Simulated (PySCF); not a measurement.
**Magnetisability and related constants of `CP1(=N)CC=CC1`, C₅H₁₀NP**

Computed with GIAO CAM-B3LYP/6-311G** magnetisability, rotational g tensor and spin-rotation constants, non-relativistic, gas phase in PySCF 2.14.0. Geometry: GFN2-xTB.

Input:
```
{"job": {"kind": "mag", "xc": "CAM-B3LYP", "basis": "6-311G**"}, "charge": 0, "multiplicity": 1}
C      1.660039    -0.571932     0.815930
P      0.730503     0.259017    -0.501810
N      1.771982     0.805820    -1.519257
C     -0.618590    -0.955562    -0.948340
C     -1.638214    -0.755484     0.123143
C     -1.577613     0.384197     0.796550
C     -0.497088     1.337116     0.406122
H      2.335708     0.157024     1.258600
H      2.249800    -1.364033     0.359003
H      0.991039    -0.980464     1.570309
H      1.386620     1.298194    -2.313307
H     -1.015312    -0.690410    -1.934546
H     -0.247326    -1.981062    -1.005540
H     -2.370962    -1.523900     0.315838
H     -2.256239     0.641129     1.595131
H     -0.866843     2.102483    -0.285340
H     -0.044503     1.849898     1.257607
```
Coordinates are in Å.

Command: `OMP_NUM_THREADS=1 python excited_run.py task.json out`

Q: Show the output.

A: Atoms count from 0.
```
coarse grid: 14320 points
cycle   1  E = -592.4662419558  dE =  1.264e+00  |g| = 6.604e-01  |ddm| = 3.296e+00
cycle   2  E = -592.4065291188  dE =  5.971e-02  |g| = 8.544e-01  |ddm| = 1.912e+00
cycle   3  E = -592.5624483982  dE = -1.559e-01  |g| = 1.171e-01  |ddm| = 1.211e+00
cycle   4  E = -592.5653454247  dE = -2.897e-03  |g| = 3.797e-02  |ddm| = 1.393e-01
cycle   5  E = -592.5657012148  dE = -3.558e-04  |g| = 3.929e-03  |ddm| = 3.744e-02
cycle   6  E = -592.5657054586  dE = -4.244e-06  |g| = 8.730e-04  |ddm| = 6.346e-03
final grid: 132680 points
cycle   7  E = -592.5630623420  dE = -2.078e-05  |g| = 4.344e-03  |ddm| = 1.603e-02
cycle   8  E = -592.5630631946  dE = -8.526e-07  |g| = 4.045e-03  |ddm| = 7.371e-03
cycle   9  E = -592.5630668316  dE = -3.637e-06  |g| = 3.527e-04  |ddm| = 3.502e-03
cycle  10  E = -592.5630668460  dE = -1.430e-08  |g| = 2.515e-04  |ddm| = 6.195e-04
cycle  11  E = -592.5630668599  dE = -1.393e-08  |g| = 3.123e-05  |ddm| = 2.705e-04
cycle  12  E = -592.5630668601  dE = -2.392e-10  |g| = 8.015e-06  |ddm| = 4.704e-05
converged SCF energy = -592.5630668601

Magnetisability tensor (1e-30 J/T^2)
    -1293.08       19.35      -23.37
       19.35    -1214.36       44.66
      -23.37       44.66    -1260.78
isotropic -1256.07   principal values   -1320.70  -1260.48  -1187.04
isotropic susceptibility -75.643 1e-6 cm^3/mol

Inertial axes            a          b          c
rot. const./GHz      3.6153     1.8588     1.8140
chi total           -76.634    -71.486    -78.808
chi diamagnetic    -465.612   -766.503   -781.424
chi paramagnetic    388.978    695.016    702.616
quadrupole/D A      -12.229      5.569      6.660
g nuclear            0.6460     0.5858     0.5838
g electronic        -0.6607    -0.6069    -0.5988
g total             -0.0146    -0.0212    -0.0150

Spin-rotation constants (kHz, H = +C I.J)
atom  isotope        aa         bb         cc
  1    31P        5.202      3.301      3.321
  2    14N        0.242      0.049      0.091
  7     1H       -0.287     -0.065     -0.174
  8     1H       -0.290     -0.060     -0.177
  9     1H       -0.104     -0.228     -0.113
 10     1H       -0.430     -0.251      0.051
 11     1H       -0.428     -0.182      0.035
 12     1H       -0.410      0.008     -0.162
 13     1H        0.117     -0.095     -0.188
 14     1H        0.117     -0.098     -0.186
 15     1H       -0.428     -0.177      0.031
 16     1H       -0.410      0.002     -0.155
  0    13C*       0.517      0.260      0.213
  3    13C*       0.531      0.354      0.313
  4    13C*       1.705      0.571      0.323
* in the singly substituted isotopologue
```

It took 43 s wall time on 1 thread of an Arm Neoverse V1, shared host, peak memory 1 GiB.
